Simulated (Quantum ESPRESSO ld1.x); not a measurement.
The polonium ion Po80+, 4 electrons, occupied as [He] 2s2 (the NIST ground configuration). All-electron calculation, Dirac Kohn-Sham, BLYP, spin-unpolarised, spherical densities, point nucleus. Program: ld1.x of Quantum ESPRESSO 7.5.

Radial electron density D(r) = 4 pi r^2 rho(r):

| r (bohr) | D(r) (e/bohr) |
|---|---|
| 0.0005975 | 6.598 |
| 0.0007182 | 8.643 |
| 0.0008702 | 11.40 |
| 0.001046 | 14.80 |
| 0.001257 | 19.08 |
| 0.001523 | 24.69 |
| 0.001831 | 31.32 |
| 0.002219 | 39.68 |
| 0.002667 | 49.12 |
| 0.003206 | 59.86 |
| 0.003884 | 72.10 |
| 0.004669 | 84.16 |
| 0.005612 | 95.52 |
| 0.0068 | 105.1 |
| 0.008174 | 110.5 |
| 0.009825 | 110.5 |
| 0.0119 | 103.6 |
| 0.01431 | 90.51 |
| 0.01734 | 72.15 |
| 0.02084 | 53.72 |
| 0.02505 | 38.84 |
| 0.03035 | 30.60 |
| 0.03649 | 30.03 |
| 0.04386 | 33.27 |
| 0.05314 | 35.05 |
| 0.06388 | 31.33 |
| 0.07678 | 22.63 |
| 0.09303 | 12.32 |
| 0.1118 | 5.095 |
| 0.1355 | 1.403 |
| 0.1629 | 0.2685 |
| 0.1958 | 0.03175 |

D(r) has 2 maxima, at r = 0.00900, 0.0519 bohr, and minima at 0.0337 bohr, inside which lie 2.12 electrons.

The calculation behind this took 0.87 s on one thread (processor not recorded).
